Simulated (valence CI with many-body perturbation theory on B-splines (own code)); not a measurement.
Valence orbitals of Rf71+

Calculated by relativistic CI+MBPT: five valence electrons over a frozen Dirac-Fock core [Ar] 3d10, a basis of 9 s, 9 p, 8 d, 6 f, 3 g, 1 h functions for each j, with the one-electron correlation potential Σ1 (screened to all orders), the two-electron term Σ2, the three-electron term Σ3, Breit, model QED; selected single and double excitations, second order for the rest (own B-spline code, finite nucleus).

No measured spectrum was set against this ion. As an estimate, large intervals hold to a few tenths of a per cent, small ones and those within an open d or f shell to about a per cent. Among the levels kept, up to 550 cm⁻¹ of a level comes from second order outside the variational space, and about a tenth of that is noise between levels of different J, which matters for small intervals.

These are the spectroscopic orbitals of the CI (the correlating ones are not listed), shaped by the core and the other valence electrons. h is the expectation value of the core's Dirac-Fock operator, without the valence repulsion; Σ1 is computed up to l = 3 at one energy for each symmetry, that of its lowest orbital but kept below the first core excitation, so for empty shells it is not the orbital's own correlation shift; Breit and QED include the response of the core.

| Orbital | h (hartree) | Σ1 (cm⁻¹) | Breit (cm⁻¹) | QED (cm⁻¹) | ⟨r⟩ (bohr) |
| --- | --- | --- | --- | --- | --- |
| 4s1/2 | -241.98 | -18438 | 64328 | 47760 | 0.2388 |
| 5s1/2 | -145.52 | -6696 | 28696 | 22132 | 0.3996 |
| 6s1/2 | -97.074 | -3261 | 14936 | 11877 | 0.6031 |
| 7s1/2 | -69.335 | -1862 | 8881 | 7123 | 0.8476 |
| 4p1/2 | -235.2 | -20490 | 100260 | 9341 | 0.2332 |
| 5p1/2 | -142.18 | -7493 | 45324 | 4347 | 0.3970 |
| 6p1/2 | -95.216 | -3694 | 23594 | 2361 | 0.6028 |
| 7p1/2 | -68.199 | -2123 | 14131 | 1425 | 0.8499 |
| 4p3/2 | -211.58 | -14680 | 45943 | 10118 | 0.2615 |
| 5p3/2 | -130.91 | -5987 | 21573 | 4859 | 0.4331 |
| 6p3/2 | -88.971 | -3096 | 13747 | 2698 | 0.6467 |
| 7p3/2 | -64.383 | -1828 | 8380 | 1653 | 0.9015 |
| 4d3/2 | -202.08 | -18192 | 41994 | -1144 | 0.2475 |
| 5d3/2 | -126.29 | -7135 | 19934 | -450 | 0.4237 |
| 6d3/2 | -86.387 | -3658 | 11033 | -224 | 0.6411 |
| 4d5/2 | -197.52 | -16107 | 27164 | 853 | 0.2546 |
| 5d5/2 | -124.03 | -6301 | 12373 | 502 | 0.4324 |
| 6d5/2 | -85.11 | -3232 | 6925 | 307 | 0.6516 |
| 4f5/2 | -187.84 | -17017 | 20182 | -1462 | 0.2256 |
| 5f5/2 | -119.65 | -5578 | 8491 | -688 | 0.4087 |
| 4f7/2 | -186.38 | -15437 | 9971 | -464 | 0.2288 |
| 5f7/2 | -118.86 | -5104 | 4287 | -188 | 0.4124 |
| 5g7/2 | -116.4 |  | 1192 | -203 | 0.3703 |
| 5g9/2 | -116.04 |  | 253 | 30.7 | 0.3722 |

Among the shells of the start configuration 4s2 4p3, Σ1 is largest in size for 4p1/2, where it is 0.040 % of h.

Lowest root of each symmetry, sizes in configuration state functions:

```tsv
J	Parity	Roots	Reference	Variational	Second order	Change by selected CI (cm⁻¹)	Change by second order (cm⁻¹)
1/2	even	5	54	36378	298551	-20666	-11
3/2	even	8	91	39999	605356	-25659	-42
5/2	even	7	103	39998	740782	-27450	-79
7/2	even	4	88	39989	824386	-21522	-138
9/2	even	2	62	39967	823055	-21496	-73
1/2	odd	8	23	39995	416196	-24847	-34
3/2	odd	13	38	39978	832748	-22694	-79
5/2	odd	12	39	39998	1001358	-18740	-337
7/2	odd	9	31	39997	1134119	-38448	-194
9/2	odd	4	16	39983	963737	-27321	-200
11/2	odd	1	5	25060	589005	-42563	-40
```

Run time: the calculation behind this took 4.1 min on one thread of Arm Neoverse V1. The host was shared, so the time is rough.
